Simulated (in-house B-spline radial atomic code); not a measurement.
Settings and results of a run for neutral protactinium (an excited or competing configuration). Method: Dirac-Hartree-Fock, average of the jj configuration, Fermi nucleus of rms radius 5.69952 fm. Calculated with a radial B-spline atomic code at the basis-set limit.

In the input, a minus or plus after the letter marks the j = l - 1/2 or j = l + 1/2 subshell.

Command:
```bash
python run_scf.py task.json out
```
Settings (nuclear radius in fm, mass in u):
```
Z                91
configuration    1s2 2s2 2p6 3s2 3p6 3d10 4s2 4p6 4d10 4f14 5s2 5p6 5d10 5f+1 6s2 6p6 6d+1 7s2 9d-1
hamiltonian      dirac
method           hf
spin_polarised   False
nucleus          fermi
rms_radius       5.69952
atomic_mass      231.03588
speed_of_light   137.035999084
```

Output (hartree, bohr):
```
 radial grid: 93 intervals, B-splines of order 8, outer radius 245.7 bohr

 iter        energy (Eh)    residual
    1      -27270.263151    1.64e+00
    2      -27273.582904    1.04e-01
    3      -27273.995305    4.34e-02
    4      -27274.051032    1.80e-02
    5      -27274.060868    4.71e-03
    6      -27274.061770    1.13e-03
    7      -27274.061826    3.73e-04
    8      -27274.061834    1.73e-04
    9      -27274.061835    1.69e-05
   10      -27274.061835    3.19e-06
   11      -27274.061835    3.88e-07

 total energy                    -27274.06184
 kinetic                           33147.9127
 electron-nucleus                 -70128.6384
 electron-electron                  9706.6639

 first-order corrections (not in the total)
   Gaunt                            40.3816
   retardation                      -4.2619
   frequency dependence             -0.9511
   self-energy                      32.3209
   Uehling                          -7.9286
   Wichmann-Kroll                    0.4167
   recoil                            0.0371

 orbital      occ     eigenvalue          <r>       <r^2>       <1/r>     <1/r^2>       r_max    small
 1s1/2      2.000     -4168.2048    0.0138786  0.00027017     120.093     39082.9    0.008292  1.24e-01
 2s1/2      2.000      -782.4373    0.0574775  0.00398508     30.3011     6146.66     0.04935  2.92e-02
 2p1/2      2.000      -753.1994     0.046673  0.00275915     30.2152     1958.27     0.03538  2.93e-02
 2p3/2      4.000      -619.8158    0.0567241  0.00392253     22.4892     694.429     0.04415  2.49e-02
 3s1/2      2.000      -200.1346     0.149458   0.0257268     11.0505     1448.87      0.1391  1.00e-02
 3p1/2      2.000      -186.8876     0.140647   0.0231887      10.946     477.658       0.129  9.97e-03
 3p3/2      4.000      -155.9243     0.158682   0.0292937     8.91424     172.522      0.1464  8.69e-03
 3d3/2      4.000      -134.9762      0.13715   0.0220824     8.79693     97.4939      0.1128  8.54e-03
 3d5/2      6.000      -128.7115     0.142502   0.0237126     8.38105     86.5281      0.1175  8.22e-03
 4s1/2      2.000       -52.5861     0.325486    0.119668     4.72003     389.868      0.3101  3.59e-03
 4p1/2      2.000       -46.5969     0.324303    0.119749     4.60852     127.346      0.3065  3.49e-03
 4p3/2      4.000       -38.4685      0.35908    0.146495     3.93367     47.1321      0.3396  3.04e-03
 4d3/2      4.000       -28.8672     0.356765     0.14668     3.74554     25.5024      0.3281  2.82e-03
 4d5/2      6.000       -27.3589     0.367458    0.155367     3.60076     22.6732      0.3379  2.70e-03
 4f5/2      6.000       -14.7072     0.359002    0.150996     3.31559     13.3473      0.2894  2.34e-03
 4f7/2      8.000       -14.3293     0.364288    0.155328     3.26172     12.8727      0.2937  2.29e-03
 5s1/2      2.000       -12.4255     0.686327    0.525914     2.05936       95.25      0.6493  1.10e-03
 5p1/2      2.000       -10.0224     0.715364    0.573962     1.95053     29.7368      0.6692  1.02e-03
 5p3/2      4.000        -8.1453     0.790117    0.699777     1.70791     11.2133      0.7376  8.66e-04
 5d3/2      4.000        -4.4808      0.88862    0.895765     1.48775     5.29624      0.8006  6.83e-04
 5d5/2      6.000        -4.2236     0.916971    0.953687     1.43265     4.69109      0.8246  6.45e-04
 5f7/2      1.000        -0.6459      1.43668     2.48915    0.911934     1.44004       1.099  2.83e-04
 6s1/2      2.000        -2.4101      1.51098     2.54633    0.875582     19.4831        1.39  2.71e-04
 6p1/2      2.000        -1.6086      1.66937     3.12434    0.786101       5.514       1.508  2.24e-04
 6p3/2      4.000        -1.2795      1.88392     3.98503    0.682773     2.01545       1.685  1.76e-04
 6d5/2      1.000        -0.4379      2.80917     9.04273     0.45035    0.528691       2.336  7.69e-05
 7s1/2      2.000        -0.3986      3.80448     16.1756    0.329943     2.66729       3.379  4.30e-05
 9d3/2      1.000        -0.0183      38.3157     1652.84   0.0361074  0.00634121       40.81  1.06e-06
```

Cost of the run: 10 s on 1 thread of Arm Neoverse V1 (shared host).

For the Dirac Hamiltonian the kinetic term is c α·p + (β - 1)c².
